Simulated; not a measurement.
Problem. Coulomb parameter of the 5f shell of the fermium ion Fm+ in the model configuration [Rn] 5f11 7s1 7p1, as a second difference U = [E(n + 0.5) + E(n - 0.5) - 2 E(n)] / (0.5)^2 with all orbitals relaxed. "Bare": the charge of the atom changes with n. "Screened": the 7p shell takes up the change at fixed total charge, which measures U(5f,5f) + U(7p,7p) - 2 U(5f,7p). Method: scalar-relativistic Kohn-Sham, PBE, spin-unpolarised, spherical densities, finite nucleus; Fermi nuclear charge, rms radius 5.89 fm (estimated from 0.836 A^(1/3) + 0.57 fm); computed with a radial shooting solver on a logarithmic mesh with Libxc functionals. Estimate both.

Solution. U(bare) = 13.787 eV, U(screened by 7p) = 6.422 eV, against the Slater integral F0(5f,5f) = 23.259 eV with frozen orbitals.

Timing: 5 timed runs behind this took 0.15 to 0.16 s of wall time each (median 0.16 s), on one thread (processor not recorded).
